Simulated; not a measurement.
Ca4+, configuration [He] 2s2 2p4 3s2 3p4 4f2 (not the ground configuration).

Calculated with a radial shooting solver on a logarithmic mesh with Libxc functionals: scalar-relativistic Kohn-Sham, LDA (Slater exchange, VWN5 correlation), spin-polarised, spherical densities, point nucleus; open shells are filled with parallel spins first.

Energy parts (eV):
total: -17498.310
kinetic: 17616.435
electron-nucleus: -39996.810
Hartree: 5681.762
exchange-correlation: -799.697

Orbitals (lengths in bohr, moments of r in powers of bohr):
| orbital | occ. | eigenvalue (eV) | <r^4> |
|---|---|---|---|
| 1s up | 1 | -4136.927 | 0.0001628 |
| 1s down | 1 | -4128.936 | 0.0001619 |
| 2s up | 1 | -563.7093 | 0.03671 |
| 2s down | 1 | -552.1107 | 0.03755 |
| 2p up | 3 | -493.9201 | 0.02802 |
| 2p down | 1 | -480.2902 | 0.02907 |
| 3s up | 1 | -129.9234 | 1.876 |
| 3s down | 1 | -124.9080 | 1.955 |
| 3p up | 3 | -109.4362 | 2.156 |
| 3p down | 1 | -104.3551 | 2.279 |
| 3d up | 0 | -77.9988 | 2.469 |
| 3d down | 0 | -73.2117 | 2.679 |
| 4s up | 0 | -45.4875 | 46.51 |
| 4s down | 0 | -42.4847 | 49.67 |
| 4p up | 0 | -39.2169 | 61.27 |
| 4p down | 0 | -36.2725 | 67.35 |
| 4f up | 2 | -22.0633 | 138.8 |
| 4f down | 0 | -19.7789 | 178.8 |
| 5f up | 0 | -12.3682 | 1637 |
| 5f down | 0 | -11.5987 | 2095 |

The highest occupied level is 4f up at -22.063 eV. The configuration is held as typed, so some empty levels lie below it. The density falls to 0.001 e/bohr^3 at r = 4.36 bohr. Spin moment in Bohr magnetons: 6. Summed over all electrons, <r^2> = 26.54 bohr^2, which gives a Langevin (diamagnetic) susceptibility term of -21 x 10^-6 cm^3/mol.

Timing: the run behind this took 0.14 s of wall time on one thread (processor not recorded).
